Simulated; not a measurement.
Values are calculated unless marked as measured or tabulated.
All-electron atom: Kr in [Kr]. Level of theory: scalar-relativistic Kohn-Sham, AM05, spin-unpolarised, spherical densities, finite nucleus; Fermi nuclear charge, rms radius 4.1884 fm (a radial shooting solver on a logarithmic mesh with Libxc functionals).

Radial electron density D(r) = 4 pi r^2 rho(r):

```
   r/bohr * D(r) (the largest magnitude, 53.4, reaches the edge; | marks zero)
 0.003118 |   *
 0.003572 |    *
  0.00406 |     *
 0.004651 |      *
 0.005329 |        *
 0.006105 |          *
 0.006994 |             *
 0.008013 |                *
 0.009107 |                   *
  0.01043 |                      *
  0.01195 |                          *
   0.0137 |                              *
  0.01569 |                                  *
  0.01783 |                                      *
  0.02043 |                                         *
  0.02341 |                                           *
  0.02682 |                                             *
  0.03073 |                                             *
  0.03492 |                                            *
  0.04001 |                                          *
  0.04584 |                                        *
  0.05251 |                                      *
  0.06016 |                                     *
  0.06838 |                                      *
  0.07834 |                                         *
  0.08975 |                                             *
   0.1028 |                                                  *
   0.1178 |                                                     *
    0.135 |                                                      *
   0.1534 |                                                   *
   0.1758 |                                              *
   0.2014 |                                       *
   0.2307 |                                 *
   0.2643 |                              *
   0.3004 |                               *
   0.3442 |                                  *
   0.3943 |                                     *
   0.4517 |                                     *
   0.5175 |                                  *
   0.5882 |                            *
   0.6739 |                     *
   0.7721 |              *
   0.8846 |         *
    1.013 |      *
    1.152 |     *
     1.32 |     *
    1.512 |     *
    1.732 |    *
    1.984 |   *
    2.274 |  *
    2.584 | *
     2.96 |*
    3.392 |*
    3.886 *
    4.452 *
     5.06 *
    5.797 *
    6.641 *
```

D(r) has 3 maxima, at r = 0.0291, 0.130, 0.431 bohr, and minima at 0.0602, 0.273 bohr, inside which lie 2.06, 11.00 electrons.

The calculation behind this took 0.1 s of wall time on one thread (processor not recorded).
